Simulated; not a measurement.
A short molecular-dynamics run on triphenylsulfonium pentafluorobenzenesulfonate (C24H15F5O3S2).

```yaml
crystal:
  periodic: [false, false, false]
  atoms:
    - {symbol: O, position_ang: [0.438135, -0.730231, -2.453696]}
    - {symbol: S, position_ang: [-0.818203, -1.383908, -1.965891]}
    - {symbol: O, position_ang: [-0.799520, -2.867146, -1.920664]}
    - {symbol: O, position_ang: [-1.367073, -0.739160, -0.705498]}
    - {symbol: C, position_ang: [-2.080453, -0.917759, -3.224059]}
    - {symbol: C, position_ang: [-2.861858, -1.854983, -3.921767]}
    - {symbol: F, position_ang: [-2.752444, -3.168911, -3.729203]}
    - {symbol: C, position_ang: [-3.809309, -1.436170, -4.876328]}
    - {symbol: F, position_ang: [-4.543758, -2.339535, -5.536626]}
    - {symbol: C, position_ang: [-3.993211, -0.070604, -5.134950]}
    - {symbol: F, position_ang: [-4.893896, 0.327850, -6.037356]}
    - {symbol: C, position_ang: [-3.222080, 0.878285, -4.443681]}
    - {symbol: F, position_ang: [-3.394998, 2.183622, -4.688955]}
    - {symbol: C, position_ang: [-2.281839, 0.446313, -3.497681]}
    - {symbol: F, position_ang: [-1.575544, 1.391811, -2.863233]}
    - {symbol: C, position_ang: [1.419073, 0.039088, 5.786361]}
    - {symbol: C, position_ang: [0.188714, -0.551917, 5.465807]}
    - {symbol: C, position_ang: [-0.239412, -0.599324, 4.128713]}
    - {symbol: C, position_ang: [0.576539, -0.051831, 3.126315]}
    - {symbol: S, position_ang: [-0.078987, -0.219592, 1.435627]}
    - {symbol: C, position_ang: [0.066626, 1.482728, 0.833194]}
    - {symbol: C, position_ang: [0.313821, 1.715816, -0.527535]}
    - {symbol: C, position_ang: [0.309440, 3.045778, -0.975935]}
    - {symbol: C, position_ang: [0.048570, 4.105238, -0.094227]}
    - {symbol: C, position_ang: [-0.212959, 3.843484, 1.259728]}
    - {symbol: C, position_ang: [-0.208700, 2.524456, 1.735859]}
    - {symbol: C, position_ang: [1.246119, -1.142814, 0.645635]}
    - {symbol: C, position_ang: [2.457032, -0.550511, 0.257999]}
    - {symbol: C, position_ang: [3.418707, -1.352516, -0.367242]}
    - {symbol: C, position_ang: [3.164364, -2.714885, -0.596147]}
    - {symbol: C, position_ang: [1.944719, -3.283301, -0.206450]}
    - {symbol: C, position_ang: [0.968748, -2.497790, 0.421146]}
    - {symbol: C, position_ang: [1.810544, 0.544888, 3.436838]}
    - {symbol: C, position_ang: [2.226304, 0.587526, 4.773276]}
    - {symbol: H, position_ang: [1.755229, 0.075006, 6.833631]}
    - {symbol: H, position_ang: [-0.445028, -0.980107, 6.256767]}
    - {symbol: H, position_ang: [-1.202917, -1.060515, 3.862234]}
    - {symbol: H, position_ang: [0.484658, 0.886970, -1.238933]}
    - {symbol: H, position_ang: [0.494053, 3.240236, -2.042698]}
    - {symbol: H, position_ang: [0.040906, 5.141780, -0.464014]}
    - {symbol: H, position_ang: [-0.427174, 4.667981, 1.956157]}
    - {symbol: H, position_ang: [-0.417632, 2.319598, 2.795364]}
    - {symbol: H, position_ang: [2.634146, 0.524897, 0.396374]}
    - {symbol: H, position_ang: [4.367385, -0.902877, -0.695949]}
    - {symbol: H, position_ang: [3.917813, -3.332351, -1.107833]}
    - {symbol: H, position_ang: [1.722574, -4.336774, -0.426490]}
    - {symbol: H, position_ang: [-0.016795, -2.916742, 0.663269]}
    - {symbol: H, position_ang: [2.438480, 0.976853, 2.645725]}
    - {symbol: H, position_ang: [3.191111, 1.052050, 5.027017]}
basis:
  gaussian: {orbitals: def2-SVP, fitting: {mean_field: def2-universal-jkfit}}
hamiltonian: {xc: {name: revPBE}, dispersion: d3bj}
md: {timestep: 2 fs, n_steps: 25, ensemble: nvt_langevin, temperature: 700, initial_velocities: maxwell_boltzmann, friction: 0.01, seed: 745}
scf: {omitted_lower_state_checks: [starts]}
```

```sh
$ dft run in.yaml --threads 2 --pin off --events-out ev --progress --plain --max-ram 32768MiB --backend cuda --devices 0, --max-vram 18GiB
```

```tsv
step	time (fs)	potential energy (eV)	kinetic (eV)	T (K)
0	0.0	-66471.7079	4.3431	686
1	2.0	-66470.6877	3.5269	557
2	4.0	-66469.9104	2.8759	454
3	6.0	-66469.7621	2.7370	432
4	8.0	-66468.7591	2.2045	348
5	10.0	-66469.9226	3.1658	500
6	12.0	-66469.3676	2.9406	464
7	14.0	-66469.0848	2.8259	446
8	16.0	-66469.1501	2.7773	438
9	18.0	-66467.8910	1.9464	307
10	20.0	-66468.9925	2.6662	421
11	22.0	-66468.3297	2.1464	339
12	24.0	-66468.4798	2.4135	381
13	26.0	-66469.1005	2.9130	460
14	28.0	-66467.8362	2.3476	371
15	30.0	-66469.2874	3.2581	514
16	32.0	-66468.7394	2.9696	469
17	34.0	-66468.7409	3.2233	509
18	36.0	-66469.4938	3.7226	588
19	38.0	-66468.1936	3.0052	474
20	40.0	-66469.0230	3.3495	529
21	42.0	-66468.2547	2.7822	439
22	44.0	-66468.0416	2.9180	461
23	46.0	-66468.9795	3.7778	596
24	48.0	-66467.6674	2.9507	466
25	50.0	-66468.4394	3.3599	530
```

Velocities are drawn at the set temperature; a run this short doesn't reach equilibrium. Under Langevin dynamics the printed temperature counts 3N degrees of freedom, so it starts below the set value.

Frames (Å, forces in eV/Å):

```xyz
49
time=0.0 fs
O     0.438   -0.730   -2.454    0.172    0.049   -0.089
S    -0.818   -1.384   -1.966    0.014    0.006    0.022
O    -0.800   -2.867   -1.921    0.026   -0.195    0.017
O    -1.367   -0.739   -0.705   -0.115    0.061    0.110
C    -2.080   -0.918   -3.224    0.041   -0.022    0.056
C    -2.862   -1.855   -3.922    0.008    0.050    0.001
F    -2.752   -3.169   -3.729    0.007   -0.245    0.028
C    -3.809   -1.436   -4.876    0.034    0.041    0.032
F    -4.544   -2.340   -5.537   -0.151   -0.178   -0.135
C    -3.993   -0.071   -5.135    0.037   -0.019    0.037
F    -4.894    0.328   -6.037   -0.181    0.080   -0.182
C    -3.222    0.878   -4.444    0.010   -0.057    0.013
F    -3.395    2.184   -4.689   -0.035    0.261   -0.051
C    -2.282    0.446   -3.498   -0.013   -0.031   -0.012
F    -1.576    1.392   -2.863    0.103    0.165    0.091
C     1.419    0.039    5.786    0.054    0.008    0.162
C     0.189   -0.552    5.466   -0.097   -0.067    0.120
C    -0.239   -0.599    4.129   -0.158   -0.073   -0.035
C     0.577   -0.052    3.126    0.006   -0.007   -0.076
S    -0.079   -0.220    1.436   -0.080   -0.010    0.003
C     0.067    1.483    0.833    0.015   -0.090    0.024
C     0.314    1.716   -0.528    0.043   -0.151   -0.133
C     0.309    3.046   -0.976    0.046    0.024   -0.157
C     0.049    4.105   -0.094    0.004    0.163   -0.064
C    -0.213    3.843    1.260   -0.031    0.123    0.114
C    -0.209    2.524    1.736   -0.037   -0.029    0.179
C     1.246   -1.143    0.646   -0.048    0.062    0.033
C     2.457   -0.551    0.258    0.025    0.198    0.033
C     3.419   -1.353   -0.367    0.141    0.074   -0.043
C     3.164   -2.715   -0.596    0.124   -0.105   -0.076
C     1.945   -3.283   -0.206   -0.040   -0.154   -0.027
C     0.969   -2.498    0.421   -0.149   -0.097    0.056
C     1.811    0.545    3.437    0.103    0.074   -0.158
C     2.226    0.588    4.773    0.143    0.069    0.038
H     1.755    0.075    6.834   -0.004    0.001   -0.007
H    -0.445   -0.980    6.257    0.003    0.004   -0.006
H    -1.203   -1.061    3.862    0.016    0.008    0.003
H     0.485    0.887   -1.239   -0.002    0.054    0.075
H     0.494    3.240   -2.043   -0.001   -0.002    0.012
H     0.041    5.142   -0.464    0.001   -0.006    0.002
H    -0.427    4.668    1.956    0.002   -0.005   -0.002
H    -0.418    2.320    2.795    0.007   -0.005   -0.024
H     2.634    0.525    0.396   -0.017   -0.037   -0.001
H     4.367   -0.903   -0.696   -0.007    0.002    0.000
H     3.918   -3.332   -1.108   -0.006    0.005    0.003
H     1.723   -4.337   -0.426    0.000    0.005   -0.001
H    -0.017   -2.917    0.663    0.031    0.016   -0.004
H     2.438    0.977    2.646   -0.035   -0.015    0.021
H     3.191    1.052    5.027   -0.007   -0.003   -0.002
49
time=16.0 fs
O     0.430   -0.664   -2.287    1.528   -0.010   -1.636
S    -0.833   -1.382   -1.972    0.813    1.627    1.952
O    -0.603   -2.865   -1.903   -1.364    0.635    0.062
O    -1.410   -0.494   -0.845   -0.712   -2.083    0.494
C    -2.055   -0.915   -3.197   -0.371   -2.115   -1.143
C    -2.834   -1.894   -3.939    0.658    1.016    0.408
F    -2.831   -3.184   -3.600    0.130   -0.031   -0.114
C    -3.662   -1.465   -4.988   -0.446    1.014    1.418
F    -4.510   -2.292   -5.570   -0.365   -0.999   -0.820
C    -3.921   -0.071   -5.136   -0.208   -1.859   -0.467
F    -4.764    0.287   -6.096   -0.483    0.316   -0.381
C    -3.317    0.866   -4.335    1.083   -0.260   -1.083
F    -3.444    2.126   -4.788    0.174    0.560    0.863
C    -2.248    0.407   -3.513   -0.468    3.683    0.365
F    -1.577    1.526   -3.010   -0.084   -1.794   -0.071
C     1.441    0.042    5.818    0.413    0.018    0.920
C     0.160   -0.506    5.552    1.388    0.224   -1.010
C    -0.222   -0.544    4.164   -0.743   -0.758    2.815
C     0.611   -0.079    3.159   -0.295    0.837   -0.385
S     0.019   -0.224    1.525   -2.125    0.175   -1.723
C     0.054    1.496    0.760    0.382   -0.760    0.334
C     0.358    1.722   -0.602   -0.447    0.855    0.832
C     0.339    3.113   -1.024   -0.097   -2.812    0.543
C     0.112    4.126   -0.089    0.200    0.946   -0.268
C    -0.139    3.845    1.296   -0.321    0.407   -1.770
C    -0.282    2.492    1.677    0.451    1.620    0.949
C     1.262   -1.170    0.769    0.539   -0.975   -1.434
C     2.473   -0.587    0.289   -2.612    1.809    2.010
C     3.326   -1.364   -0.388    2.065   -2.913   -1.608
C     3.031   -2.763   -0.680   -0.132    1.918    0.389
C     1.759   -3.267   -0.292    2.495   -2.501   -1.742
C     0.883   -2.508    0.431    0.625    2.286    0.982
C     1.788    0.604    3.402    1.022    0.094    1.964
C     2.171    0.635    4.774    2.167    1.531   -0.627
H     1.970    0.018    6.836   -1.040    0.079   -1.002
H    -0.424   -0.953    6.376   -0.171    0.070   -0.366
H    -1.196   -1.022    4.048   -0.246   -0.028   -0.913
H     0.477    0.845   -1.288    0.169    0.450    0.008
H     0.448    3.168   -2.113    0.091    0.854   -0.071
H     0.135    5.173   -0.511   -0.060   -0.577    0.717
H    -0.315    4.728    1.947   -0.032   -0.622    0.119
H    -0.546    2.368    2.745    0.089   -0.620   -0.271
H     2.602    0.506    0.494    0.313   -0.666   -0.307
H     4.298   -0.958   -0.703    0.017    0.021   -0.168
H     3.813   -3.322   -1.249   -0.693   -0.020    0.302
H     1.576   -4.341   -0.635   -0.339    1.206    0.621
H    -0.062   -2.851    0.762   -1.327   -0.636    0.245
H     2.412    1.053    2.607   -0.242   -0.099    0.277
H     3.146    1.231    5.016   -1.388   -1.114   -0.210
49
time=32.0 fs
O     0.500   -0.630   -2.308   -0.838   -0.426   -0.226
S    -0.812   -1.309   -1.920    1.273    0.885   -1.414
O    -0.593   -2.783   -1.787   -1.174    0.100   -0.048
O    -1.553   -0.510   -0.890   -0.013   -0.455    1.572
C    -2.054   -0.933   -3.269    1.202    1.913    0.603
C    -2.798   -1.889   -3.951   -0.770   -0.875    0.298
F    -2.881   -3.194   -3.561    0.670    0.580   -0.234
C    -3.700   -1.524   -4.971   -1.087   -0.255   -0.572
F    -4.473   -2.414   -5.668    0.788    0.216    0.577
C    -3.940   -0.175   -5.187    0.699    0.600    0.544
F    -4.710    0.277   -6.163   -0.692   -0.063   -0.506
C    -3.277    0.799   -4.397   -0.384    1.566   -1.052
F    -3.519    2.107   -4.749    0.126   -0.715    0.309
C    -2.277    0.522   -3.481   -0.013   -2.644   -0.854
F    -1.541    1.556   -3.060    0.046   -0.630    0.525
C     1.509    0.115    5.799   -0.536    0.303    3.305
C     0.279   -0.456    5.544   -2.281   -1.613    0.149
C    -0.205   -0.575    4.245   -0.573    0.889   -2.573
C     0.577    0.065    3.210   -0.871   -1.719   -0.089
S     0.006   -0.238    1.496   -0.713    1.244    0.026
C     0.091    1.489    0.803    0.574   -0.196   -1.849
C     0.377    1.757   -0.573    0.353   -0.137   -0.595
C     0.343    3.089   -1.046    0.382    0.740    1.417
C     0.186    4.155   -0.119   -0.410    0.118   -0.301
C    -0.109    3.880    1.206   -0.636   -0.076    2.275
C    -0.212    2.548    1.648   -0.018   -0.876    0.540
C     1.291   -1.183    0.761   -0.722   -1.083   -0.449
C     2.503   -0.638    0.325   -0.194    1.456    0.762
C     3.355   -1.401   -0.403    0.939   -2.723   -1.912
C     2.908   -2.718   -0.799    1.737   -0.681   -0.512
C     1.705   -3.274   -0.376    0.157    1.505    0.586
C     0.864   -2.509    0.418   -3.349    1.539    1.337
C     1.798    0.634    3.487    2.817    2.496   -2.247
C     2.222    0.743    4.811   -0.807   -0.974   -0.879
H     1.719    0.160    6.924    0.469    0.194   -1.368
H    -0.406   -0.854    6.340    0.786    0.200   -0.190
H    -1.201   -1.012    3.860    1.206    0.372    1.098
H     0.685    1.029   -1.367   -0.532   -0.356    0.795
H     0.559    3.379   -2.078    0.005   -0.462   -0.304
H     0.210    5.221   -0.377    0.155    0.036   -0.510
H    -0.308    4.631    2.038    0.256   -0.274   -1.222
H    -0.495    2.189    2.645   -0.062    0.890    0.454
H     2.780    0.412    0.464   -0.238    0.191    0.342
H     4.339   -1.058   -0.805   -0.589    0.085    0.327
H     3.541   -3.401   -1.469   -0.504    1.120    0.673
H     1.272   -4.148   -0.759   -0.273   -1.877   -0.803
H    -0.379   -2.737    0.608    3.692    0.189   -0.404
H     2.554    1.179    2.638   -2.354   -1.541    2.036
H     3.073    1.289    5.030    2.303    1.227    0.562
49
time=50.0 fs
O     0.592   -0.666   -2.448   -0.720    0.637    0.822
S    -0.713   -1.177   -1.892   -2.173   -1.827   -1.150
O    -0.721   -2.633   -1.620    0.371   -1.299   -0.547
O    -1.590   -0.578   -0.796    1.443    1.603    0.127
C    -1.968   -0.978   -3.327   -0.810    2.846    0.172
C    -2.892   -1.872   -3.909    0.732   -1.126   -0.101
F    -2.858   -3.187   -3.623    0.252   -0.109    0.166
C    -3.778   -1.542   -4.974    0.368    0.073   -0.394
F    -4.387   -2.501   -5.755    0.510    1.020    1.079
C    -3.883   -0.176   -5.257   -1.526    0.438   -0.917
F    -4.730    0.263   -6.240    0.476   -0.404    0.537
C    -3.234    0.826   -4.498   -0.633   -1.487   -0.393
F    -3.610    2.077   -4.666    0.054    1.188   -0.272
C    -2.280    0.441   -3.576    0.995   -1.664   -0.342
F    -1.549    1.456   -3.098    0.412   -0.036    0.809
C     1.501    0.334    5.886   -0.566   -1.477   -4.870
C     0.393   -0.510    5.536   -0.459    1.441   -0.044
C    -0.159   -0.543    4.254    3.028    1.695   -2.822
C     0.610    0.089    3.165    0.917   -0.241    2.902
S    -0.048   -0.201    1.436    0.508    0.834    1.588
C     0.185    1.492    0.835   -0.578    1.854    0.804
C     0.443    1.747   -0.534   -0.185    0.870    1.269
C     0.480    3.065   -1.021   -0.073    1.786    0.634
C     0.212    4.173   -0.141    0.225   -2.030   -0.165
C    -0.123    3.886    1.200    0.511   -0.316   -0.429
C    -0.120    2.591    1.773    0.575   -0.462   -3.693
C     1.263   -1.229    0.747   -1.872   -0.119    0.531
C     2.493   -0.716    0.466    3.010   -1.558   -3.302
C     3.326   -1.480   -0.467   -0.780    0.280    1.492
C     2.877   -2.748   -0.899    1.473    1.704   -0.245
C     1.697   -3.256   -0.482   -3.248   -1.362    1.564
C     0.808   -2.500    0.389    0.791   -1.240   -0.402
C     1.894    0.742    3.545   -1.005   -0.587   -1.847
C     2.386    0.867    4.886   -4.078   -1.569   -1.611
H     1.884    0.464    6.796    1.104    0.175    4.832
H    -0.309   -1.032    6.174    0.275   -0.109    1.486
H    -1.061   -1.038    3.962   -0.982   -0.708    0.135
H     0.651    0.926   -1.172    0.276   -1.021   -1.065
H     0.727    3.349   -2.063   -0.021   -0.658    0.095
H     0.319    5.230   -0.424   -0.152   -0.092   -0.352
H    -0.307    4.790    1.749   -0.333    0.451    1.209
H    -0.346    2.464    2.797   -0.320   -0.417    1.498
H     2.815    0.267    0.667    0.256    1.591    0.612
H     4.342   -1.219   -0.839   -0.490    0.631    0.453
H     3.520   -3.214   -1.632    0.183   -0.769   -0.422
H     1.334   -4.258   -0.828    0.233    0.611    0.185
H    -0.169   -2.877    0.805    0.819    0.160   -0.767
H     2.450    1.107    2.639   -0.013    0.003    0.878
H     3.321    1.301    5.126    1.221    0.797    0.276
```

Hardware: 2 threads of AMD EPYC 7R13 on a shared host and a share (18 GiB) of an NVIDIA H100 80GB HBM3. Wall time 4.2 min, peak host memory 1.1 GiB.
